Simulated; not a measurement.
All-electron atom: At2+ in [Hg] 6p3.

All-electron calculation, Dirac Kohn-Sham, PBE, spin-unpolarised, spherical densities, point nucleus; open shells are shared between the two j in proportion to 2j + 1; speed of light set to 274.072 atomic units (2 times the physical value, a model run). Program: a radial shooting solver on a logarithmic mesh with Libxc functionals.

Energy parts (eV):
part                       energy
total                  -588335.58
kinetic                 608242.31
electron-nucleus      -1415459.05
Hartree                 229491.26
exchange-correlation    -10610.09

Orbitals (lengths in bohr, moments of r in powers of bohr; r(max) is where P^2 peaks):
1s1/2: occ. 2; eigenvalue (eV) -87394.62; <1/r> 88.79; <r> 0.01722; r(max) 0.01124; small-component weight 2.43e-02
2s1/2: occ. 2; eigenvalue (eV) -15086.41; <1/r> 21.21; <r> 0.07213; r(max) 0.06186; small-component weight 5.48e-03
2p1/2: occ. 2; eigenvalue (eV) -14541.85; <1/r> 21.23; <r> 0.06049; r(max) 0.04734; small-component weight 5.50e-03
2p3/2: occ. 4; eigenvalue (eV) -14015.50; <1/r> 20.19; <r> 0.06263; r(max) 0.04916; small-component weight 5.34e-03
3s1/2: occ. 2; eigenvalue (eV) -3680.167; <1/r> 8.172; <r> 0.1822; r(max) 0.1694; small-component weight 1.87e-03
3p1/2: occ. 2; eigenvalue (eV) -3422.008; <1/r> 8.122; <r> 0.1730; r(max) 0.1587; small-component weight 1.86e-03
3p3/2: occ. 4; eigenvalue (eV) -3304.931; <1/r> 7.846; <r> 0.1768; r(max) 0.1623; small-component weight 1.81e-03
3d3/2: occ. 4; eigenvalue (eV) -2836.632; <1/r> 7.778; <r> 0.1536; r(max) 0.1267; small-component weight 1.79e-03
3d5/2: occ. 6; eigenvalue (eV) -2806.380; <1/r> 7.699; <r> 0.1549; r(max) 0.1278; small-component weight 1.77e-03
4s1/2: occ. 2; eigenvalue (eV) -868.9129; <1/r> 3.601; <r> 0.3964; r(max) 0.3750; small-component weight 6.44e-04
4p1/2: occ. 2; eigenvalue (eV) -754.1213; <1/r> 3.513; <r> 0.3976; r(max) 0.3726; small-component weight 6.21e-04
4p3/2: occ. 4; eigenvalue (eV) -725.2493; <1/r> 3.415; <r> 0.4055; r(max) 0.3799; small-component weight 6.02e-04
4d3/2: occ. 4; eigenvalue (eV) -518.6121; <1/r> 3.243; <r> 0.4069; r(max) 0.3696; small-component weight 5.54e-04
4d5/2: occ. 6; eigenvalue (eV) -511.9537; <1/r> 3.215; <r> 0.4095; r(max) 0.3719; small-component weight 5.49e-04
4f5/2: occ. 6; eigenvalue (eV) -232.8908; <1/r> 2.924; <r> 0.4106; r(max) 0.3238; small-component weight 4.64e-04
4f7/2: occ. 8; eigenvalue (eV) -231.1844; <1/r> 2.913; <r> 0.4120; r(max) 0.3249; small-component weight 4.62e-04
5s1/2: occ. 2; eigenvalue (eV) -174.7852; <1/r> 1.572; <r> 0.8592; r(max) 0.8014; small-component weight 1.81e-04
5p1/2: occ. 2; eigenvalue (eV) -134.1789; <1/r> 1.468; <r> 0.9107; r(max) 0.8361; small-component weight 1.61e-04
5p3/2: occ. 4; eigenvalue (eV) -128.3112; <1/r> 1.431; <r> 0.9299; r(max) 0.8528; small-component weight 1.56e-04
5d3/2: occ. 4; eigenvalue (eV) -62.7422; <1/r> 1.190; <r> 1.101; r(max) 0.9565; small-component weight 1.11e-04
5d5/2: occ. 6; eigenvalue (eV) -61.7513; <1/r> 1.180; <r> 1.109; r(max) 0.9630; small-component weight 1.10e-04
6s1/2: occ. 2; eigenvalue (eV) -33.0216; <1/r> 0.6214; <r> 2.055; r(max) 1.850; small-component weight 3.47e-05
6p1/2: occ. 1; eigenvalue (eV) -23.4235; <1/r> 0.5350; <r> 2.366; r(max) 2.092; small-component weight 2.58e-05
6p3/2: occ. 2; eigenvalue (eV) -22.6705; <1/r> 0.5220; <r> 2.419; r(max) 2.140; small-component weight 2.47e-05

The highest occupied level is 6p3/2 at -22.671 eV. The density falls to 0.001 e/bohr^3 at r = 4.11 bohr.

Timing: the calculation behind this needed 0.18 s of wall time on one thread (processor not recorded).
